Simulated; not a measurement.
`C[CH](C)[SnH3]` + `OC(F)(F)F` → `FC(F)(F)[O][SnH3]` + `CCC`  (ligand exchange at the Sn–C bond)

Isolated molecules relaxed with PBE0-D4/def2-TZVP; ΔE leaves out vibrations. CBS: MP2 limit from def2 TZ/QZ plus the TZ coupled-cluster correction, frozen cores. Functionals use def2-TZVPP. Elements past krypton have def2 core potentials. For Sn outer-core shells are correlated without core-valence functions, which leaves a few kJ/mol of doubt a bond. One conformer a species, not always the lowest.

```csv
level,ΔE (kJ/mol)
r2SCANh-D4,-73.4
CAM-B3LYP,-83.2
```

(1) What does CCSD(T)/CBS give? (Estimate.)

(2) What do rigid-rotor, harmonic-oscillator terms from PBE0-D4/def2-TZVP frequencies (298.15 K, 1 bar) make of the CCSD(T)/CBS value? (Best estimate.)

Largest T1 diagnostic among the species: 0.013.

Results:

(1) Computed: -68.1 kJ/mol. The listed levels differ from it by -5.3, -15.1 kJ/mol.

(2) Computed: ΔZPE = +0.9 kJ/mol, ΔH = -67.0 kJ/mol, ΔS = 0 J/(mol·K), ΔG = -66.9 kJ/mol. Modes under 50 cm⁻¹ make the entropy rough.

The D4 term adds +5.5 kJ/mol with B3LYP and +3.0 kJ/mol with PBE0; it sums over pairs of atoms, weighted by their polarisabilities, and B3LYP, whose exchange is more repulsive, gets the larger term. Leaving LDA and LC-ωPBE aside and taking each functional with its dispersion term where it has one, the values, not all of them listed here, spread over 17.2 kJ/mol, from B97M-V to HSE06-D4. LDA lies +11.7 kJ/mol from PBE without D4.

B3LYP here is the variant with VWN-RPA as its local correlation; programs differ in this.

CCSD(T)/CBS has its own doubt, a few kJ/mol and more with outer-core shells, so smaller differences from it don't rank the levels.

Wall times of runs on species here (6 to 14 atoms): PBE0-D4/def2-TZVPP single point (4 runs), 1.6 to 3.5 s each; r2SCANh-D4/def2-TZVPP single point (4 runs), 2.8 to 6 s each; PBE0-D4/def2-TZVP relaxation (4 runs), 12 to 47 s each; CCSD(T)/def2-TZVPP single point (4 runs), 26 s to 6.6 min each. They ran on 2 to 4 threads of Arm Neoverse V1 or Arm Neoverse V2 (where recorded). Some hosts were shared, and the program was a development build.
